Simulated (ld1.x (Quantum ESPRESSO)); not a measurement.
**Tm: PAW pseudisation with PBE, scalar-relativistic reference atom.**

* Element: Tm
* Generator: ld1.x (Quantum ESPRESSO) 7.5
* Type: PAW
* Functional: PBE
* Relativity: scalar-relativistic
* Frozen core: [Xe]
* Valence charge: 15
* Reference configuration: 4f13 5d0.5 6s1.5 6p0
* Partial waves: 6s (bound): rcut 2.05, rcutus 2.45 bohr; 6s channel at 0.3 Ry: rcut 2.05, rcutus 2.45 bohr; 6p (bound, empty): rcut 3.80, rcutus 4.30 bohr; 6p channel at 4.95 Ry: rcut 3.80, rcutus 4.30 bohr; 5d (bound): rcut 2.00, rcutus 2.55 bohr; 5d channel at 1.2 Ry: rcut 2.00, rcutus 2.55 bohr; 4f (bound): rcut 0.75, rcutus 0.90 bohr; 4f channel at 5.05 Ry: rcut 0.75, rcutus 0.90 bohr
* Local potential: all-electron potential smoothed inside 2.85 bohr (lloc = -1)
* Core correction: Bessel-smoothed model core inside 0.60 bohr
* Augmentation charge: PSQ, radius 0.85 bohr

All-electron outer shells of the reference configuration (PBE, scalar-relativistic, ld1.x):

```json
{"shell": "5s", "level (eV)": "-53.11", "outermost node (bohr)": "0.59", "outermost maximum (bohr)": "1.10"}
{"shell": "5p", "level (eV)": "-26.66", "outermost node (bohr)": "0.63", "outermost maximum (bohr)": "1.26"}
{"shell": "6s", "level (eV)": "-3.85", "outermost node (bohr)": "1.49", "outermost maximum (bohr)": "3.33"}
{"shell": "4f", "level (eV)": "-2.86", "outermost node (bohr)": "–", "outermost maximum (bohr)": "0.50"}
{"shell": "6p", "level (eV)": "-1.16", "outermost node (bohr)": "1.85", "outermost maximum (bohr)": "4.79"}
{"shell": "5d", "level (eV)": "-0.74", "outermost node (bohr)": "0.72", "outermost maximum (bohr)": "2.15"}
```

Question: Does this generation succeed?

Answer: No. ld1.x (Quantum ESPRESSO) 7.5 stopped with "new_paw_hamiltonian: negative rho": the pseudo-density turned negative during the self-consistent test, most likely because a state had been found with a wrong node count and its wave set to zero before. Before that it printed "Warning: n=1, l=0 expected 0 nodes, found 1".

The run behind this lasted 1.2 s of wall time on one thread (processor not recorded).
